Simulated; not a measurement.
**Molecular dynamics of N**

input.yaml

```yaml
accuracy: low
crystal:
  lattice:
    - [7.676693, 0.0, 0.0]
    - [0.0, 7.676693, 0.0]
    - [0.0, 0.0, 7.676693]
  atoms:
    - { symbol: "N", position: [0.88740624, 0.75142058, 0.05491385] }
    - { symbol: "N", position: [0.89160959, 0.60968446, 0.04095638] }
    - { symbol: "N", position: [0.28847925, 0.68936809, 0.77016315] }
    - { symbol: "N", position: [0.39623361, 0.59976678, 0.79406735] }
    - { symbol: "N", position: [0.83853125, 0.73940171, 0.5592624] }
    - { symbol: "N", position: [0.79973471, 0.81967336, 0.44814885] }
    - { symbol: "N", position: [0.63599088, 0.10602627, 0.19788795] }
    - { symbol: "N", position: [0.76215174, 0.16798221, 0.19630243] }
    - { symbol: "N", position: [0.71852524, 0.19102293, 0.70748352] }
    - { symbol: "N", position: [0.59552552, 0.19406019, 0.63526059] }
    - { symbol: "N", position: [0.2049573, 0.17123161, 0.41238695] }
    - { symbol: "N", position: [0.21111886, 0.30672253, 0.36325932] }
basis:
  ecutwfc: 500.0
kpoints:
  mp_grid: { grid: [1, 1, 1] }
hamiltonian:
  xc: r2scan
  dispersion: d3bj
scf:
  occupations: { method: fermi_dirac, width: 0.05 }
  lower_state_search: "off"
md:
  timestep: 4.5
  n_steps: 30
  ensemble: nvt_langevin
  temperature: 250.0
  initial_velocities: maxwell_boltzmann
  seed: 102201
  friction: 0.01
```

Launched with:

```bash
$ dft run input.yaml --threads 1 --pin off --max-ram 3072MiB --backend cpu --events-out ev --progress --plain --runs-dir out
```

It goes on from the last frame of an earlier run, with new velocities.

Output, in part (warnings, step lines):

```
md step     0: t =     0.00 fs  T =   229.2 K  F+E_penalty+E_count = -4617.94991148 eV  E_kin = 0.355465 eV  (10 SCF iters)
md step     1: t =     4.50 fs  T =   381.0 K  F+E_penalty+E_count = -4617.26698534 eV  E_kin = 0.590969 eV  (10 SCF iters)
md step     2: t =     9.00 fs  T =   345.9 K  F+E_penalty+E_count = -4614.36467228 eV  E_kin = 0.536461 eV  (12 SCF iters)
md step     3: t =    13.50 fs  T =  1282.5 K  F+E_penalty+E_count = -4615.26251192 eV  E_kin = 1.989259 eV  (11 SCF iters)
md step     6: t =    27.00 fs  T = 204015.9 K  F+E_penalty+E_count = -4596.34692086 eV  E_kin = 316.453090 eV  (20 SCF iters)
md step     7: t =    31.50 fs  T = 181554.7 K  F+E_penalty+E_count = -4593.78641402 eV  E_kin = 281.613199 eV  (23 SCF iters)
md step     8: t =    36.00 fs  T = 161044.6 K  F+E_penalty+E_count = -4591.50333193 eV  E_kin = 249.799542 eV  (21 SCF iters)
md step     9: t =    40.50 fs  T = 183961.9 K  F+E_penalty+E_count = -4574.39903118 eV  E_kin = 285.347001 eV  (29 SCF iters)
[... lines left out ...]
md step    19: t =    85.50 fs  T = 10331923.0 K  F+E_penalty+E_count = -4564.18117623 eV  E_kin = 16026.052219 eV  (30 SCF iters)
md step    20: t =    90.00 fs  T = 9412904.5 K  F+E_penalty+E_count = -4543.69692259 eV  E_kin = 14600.544342 eV  (21 SCF iters)
md step    21: t =    94.50 fs  T = 8584903.7 K  F+E_penalty+E_count = -4544.15478904 eV  E_kin = 13316.215649 eV  (24 SCF iters)
md step    22: t =    99.00 fs  T = 7839387.8 K  F+E_penalty+E_count = -4548.52508735 eV  E_kin = 12159.831064 eV  (22 SCF iters)
Error: SIGTERM received: cancelled by the caller after 21 completed SCF iterations
```

The steps, from the saved trajectory:

| time (fs) | T (K) | potential energy less start (eV) |
| --- | --- | --- |
| 0.0 | 229 | 0.000 |
| 4.5 | 381 | 0.683 |
| 9.0 | 346 | 3.585 |
| 13.5 | 1282 | 2.687 |
| 18.0 | 50672 | 22.390 |
| 22.5 | 226475 | 18.087 |
| 27.0 | 204016 | 21.603 |
| 31.5 | 181555 | 24.163 |
| 36.0 | 161045 | 26.447 |
| 40.5 | 183962 | 43.551 |
| 45.0 | 344457 | 50.578 |
| 49.5 | 438859 | 48.188 |
| 54.0 | 400627 | 39.547 |
| 58.5 | 377833 | 39.165 |
| 63.0 | 358662 | 48.544 |
| 67.5 | 364462 | 64.660 |
| 72.0 | 455401 | 66.985 |
| 76.5 | 3405809 | 239.193 |
| 81.0 | 11402738 | 53.826 |
| 85.5 | 10331923 | 53.769 |
| 90.0 | 9412905 | 74.253 |
| 94.5 | 8584904 | 73.795 |
| 99.0 | 7839388 | 69.425 |

The run was cut off at its time limit. The temperature shot up to 1.1e+07 K, far beyond the bath's, so the integration failed: the time step of 4.5 fs is too long for the fastest motions that this run met, and the later frames carry no physical meaning.

Mean squared displacements from the first frame to the last, about the centre of mass: N 1133.65 Å².

Last frame:

```xyz
12
Lattice="7.6767 0.0000 0.0000 0.0000 7.6767 0.0000 0.0000 0.0000 7.6767" Properties=species:S:1:pos:R:3
N 6.818 6.041 1.301
N 6.899 3.320 0.122
N -15.177 0.681 0.095
N 3.726 3.520 7.213
N 4.111 -2.128 11.931
N 48.164 -34.450 -41.786
N 1.990 0.664 1.789
N -30.427 49.210 38.498
N 15.879 -2.156 22.200
N -6.996 6.556 -10.027
N 20.957 -19.631 17.954
N -0.949 28.073 -10.292
```

Run time: 22 min on 1 thread of Arm Neoverse V1, on a shared host, peak memory 0.86 GiB.
